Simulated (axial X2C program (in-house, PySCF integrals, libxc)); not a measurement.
Testing model relations on RaC⁺

A bond curve at the CCSD(T) level, 2c, was computed with an axial X2C code built on PySCF integrals (basis Ra dyall-cv3z [15s17p11d7f1g], C dyall-v3z [7s6p2d1f] (cores contracted in-house)) for the state Ω = 3/2 (⟨Sz⟩ = 1.50, ⟨Lz⟩ = 0.00 at HF). Its fit gives Re = 2.5164 Å, ωe = 458.5 cm⁻¹, ωexe = 1.68 cm⁻¹ and αe = 1.172e-03 cm⁻¹; the masses are 226.0254 and 12.0000 u. Two-component means X2C with spin–orbit coupling and atomic mean-field Coulomb and Gaunt terms.

Correlated methods: 13 electrons correlated (number of frozen shells: Ra 5 s, 4 p, 3 d, 1 f; C 1 s), 278 virtual spin orbitals or spinors in MP2, 90 natural virtuals in coupled cluster.

Find the reduced mass, Be and the force constant.

From the CCSD(T) values: μ = 11.3950 u. Be = 16.8576/(μ Re²) = 0.2336 cm⁻¹. k = 5.8918×10⁻⁷ μ ωe² = 1.41 mdyn/Å.

Where do the fundamental and the first overtone lie?

ν(1←0) = ωe − 2ωexe = 455.1 cm⁻¹; ν(2←0) = 2ωe − 6ωexe = 906.9 cm⁻¹.

Estimate the centrifugal constant by the Kratzer relation.

D = 4Be³/ωe² = 2.43e-07 cm⁻¹.

A Morse curve ties αe to the other constants (Pekeris). How well does that hold?

αe(Morse) = 6Be²/ωe × (√(ωexe/Be) − 1) = 1.201e-03 cm⁻¹; the CCSD(T) curve gives 1.172e-03 cm⁻¹, a ratio of 1.02.

Estimate De from a Morse curve and compare with the computed well depth of 2.164 eV to Ra+ + C.

De(Morse) = ωe²/(4ωexe) = 3.879 eV against 2.164 eV computed, a ratio of 1.79. The extrapolation overshoots: the well softens faster than a Morse curve, or the lowest atomic limit lies below the one to which the curve heads.

The state is a single determinant with fixed occupations, the lowest that a limited PBE0 search found. Dissociation energies refer to the lowest single-determinant-based atoms at the same level and basis. Coupled cluster ran in a truncated set of natural virtual spinors; the MP2 energy of the rest was added. (T) has no such correction and the atoms are truncated less, which lowers De at CCSD(T) by a hundredth of an eV or more. The 2c atoms are single determinants rather than J levels; their spin–orbit lowering is only partly caught, and De is too large by that part. This holds for CCSD(T). With several unpaired electrons one determinant need not be a pure state. This is the top spin component of a Σ state; components of lower Ω are not single determinants and can lie lower.

The calculation behind this (2 atoms in its input) needed 41 s of wall time on one thread of Arm Neoverse V2. The host was shared, so the time is rough.
